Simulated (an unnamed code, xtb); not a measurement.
## C3H6Br: which of two conformers lies lower

Structure X is `CC[CH]Br`, a doublet and structure Y is `CC[CH]Br`, a doublet. Both are isolated molecules in the gas phase, relaxed with B3LYP-D3(BJ)/def2-SVP.

X (Å):

```xyz
10

C    -0.6248    0.4188    0.1881
C    -0.6696   -0.5700   -0.9253
C     0.7672    0.9781    0.5064
Br    0.4036   -2.1154   -0.8691
H    -1.3092    1.2414   -0.0835
H     1.4576    0.1714    0.7961
H     1.1967    1.4904   -0.3685
H    -1.4982   -0.6386   -1.6320
H     0.7154    1.6972    1.3384
H    -1.0483   -0.0333    1.1100
```

Y (Å):

```xyz
10

C    -0.7631   -0.8496   -0.7477
C     0.4750   -1.0920    0.1363
C     1.1315    0.1495    0.6301
Br    0.2833    1.1872    1.9508
H    -0.5044   -0.2593   -1.6408
H    -1.5350   -0.2979   -0.1892
H    -1.1969   -1.8057   -1.0810
H     0.1859   -1.7228    0.9956
H     1.2299   -1.6609   -0.4349
H     1.8907    0.6929    0.0632
```

Problem. Estimate which is lower in electronic energy at CCSD(T)/def2-SVP + ΔMP2/def2-TZVPP, and by roughly how much.

Solution. Too close to call at this level: CCSD(T)/def2-SVP + ΔMP2/def2-TZVPP gives E(Y) − E(X) = −0.23 kcal/mol.

Level by level:

| level | geometry | E(Y) − E(X) (kcal/mol) | departure from the last row (kcal/mol) | job, with rough time for the two |
| --- | --- | --- | --- | --- |
| B3LYP-D3(BJ)/def2-SVP | B3LYP-D3(BJ)/def2-SVP | −0.11 | +0.12 | optimisation, 49 s |
| HF/def2-SVP | B3LYP-D3(BJ)/def2-SVP | −0.27 | −0.04 | part of the CCSD(T) run |
| MP2/def2-SVP | B3LYP-D3(BJ)/def2-SVP | −0.16 | +0.07 | part of the CCSD(T) run |
| CCSD(T)/def2-SVP | B3LYP-D3(BJ)/def2-SVP | −0.18 | +0.05 | single point |
| CCSD(T)/def2-SVP + ΔMP2/def2-TZVPP | B3LYP-D3(BJ)/def2-SVP | −0.23 |  | single point, 51 s |

The largest departure from CCSD(T)/def2-SVP + ΔMP2/def2-TZVPP is that of B3LYP-D3(BJ)/def2-SVP, 0.12 kcal/mol. Levels run at GFN2-xTB geometries aren't shown. The last row adds to CCSD(T) the change of the MP2 difference between the two basis sets, here −0.05 kcal/mol.

With harmonic frequencies from B3LYP-D3(BJ)/def2-SVP (ideal gas, rigid rotor, one conformer each, 298.15 K, 1 atm): the zero-point term adds +0.13 kcal/mol; ΔH is −0.14 and ΔG −0.03 kcal/mol.

Open shells are spin-unrestricted. The correlated steps freeze 12 core orbitals; the filled d shell of Br is correlated, in a basis made for valence electrons. Run with the unnamed code; the last row on 2 threads of Intel(R) Xeon(R) 6975P-C (Granite Rapids) on a shared host.

Cost: timed runs behind this (inputs of 10 atoms), on 2 threads of Intel Xeon 6975P-C (Granite Rapids). The machines were shared, and the unnamed code was a development build.
